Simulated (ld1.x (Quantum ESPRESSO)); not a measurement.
LDA (PZ) RRKJ dataset for copper, scalar-relativistic all-electron reference.

Input for ld1.x (Quantum ESPRESSO) 7.5:

```
&input
   title='Cu', zed=29., rel=1, dft='PZ', iswitch=3,
   config='[Ar] 3d10 4s1 4p0',
   nld=3, rlderiv=3.00, eminld=-2.0, emaxld=5.0, deld=0.02
 /
 &inputp
   pseudotype=2, tm=.false., lloc=2,
   nlcc=.true.,
   file_pseudopw='Cu.UPF', file_wfcaegen='ae.wfc', file_wfcncgen='nc.wfc', file_beta='beta', file_chi='chi'
 /
3
4S  1  0   1.00   0.00  1.50  1.50  0.0
4P  2  1   0.00   0.00  2.75  2.75  0.0
3D  3  2  10.00   0.00  1.35  1.35  0.0
 &test
   configts(1)='3d10 4s1 4p0'
 /
```

Command:

```bash
ld1.x < Cu.in > Cu.out
```

Resulting log (shortened: banner, matrices, multipoles, cross overlaps and the repeated all-electron block are left out):

```
[... start of the log left out ...]

     normalization and overlap integrals

     s(1S/1S) =  1.000000  <r> =   0.0522  <r2> =    0.0037  r(max) =   0.0341
     s(2S/2S) =  1.000000  <r> =   0.2357  <r2> =    0.0655  r(max) =   0.1960
     s(2P/2P) =  1.000000  <r> =   0.2066  <r2> =    0.0524  r(max) =   0.1585
     s(3S/3S) =  1.000000  <r> =   0.7133  <r2> =    0.5889  r(max) =   0.6112
     s(3P/3P) =  1.000000  <r> =   0.7502  <r2> =    0.6671  r(max) =   0.6189
     s(3D/3D) =  1.000000  <r> =   1.0470  <r2> =    1.5711  r(max) =   0.5961
     s(4S/4S) =  1.000000  <r> =   2.8937  <r2> =    9.8815  r(max) =   2.2428
     s(4P/4P) =  1.000000  <r> =   4.8595  <r2> =   29.3066  r(max) =   3.5173

     ------------------------ End of All-electron run ------------------------

     --------------------- Generating NC pseudopotential ---------------------

      Generating local pot.: lloc=2, matching radius rcloc =   1.3500

      Computing core charge for nlcc:

       r > 0.36 : true rho core
       r < 0.36 : rho core = a sin(br)/r    a=  47.08  b=   6.61

      Integrated core pseudo-charge :  10.73
     Message from routine compute phi:
     negative determinant

      ld=   0.988799 f2ae  0.947476 faenor  0.079143
           0        1200        1199   100.25371972764924

 %%%%%%%%%%%%%%%%%%%%%%%%%%%%%%%%%%%%%%%%%%%%%%%%%%%%%%%%%%%%%%%%%%%%%%%%%%%%%%
     Error in routine compute_chi (1):
     n is too large
 %%%%%%%%%%%%%%%%%%%%%%%%%%%%%%%%%%%%%%%%%%%%%%%%%%%%%%%%%%%%%%%%%%%%%%%%%%%%%%

     stopping ...
```

The run stopped because the Bessel-function wave could not be built (negative determinant in compute_phi), and the routine for χ then failed on it.

The run took about 0.62 s on one core of a shared server CPU.
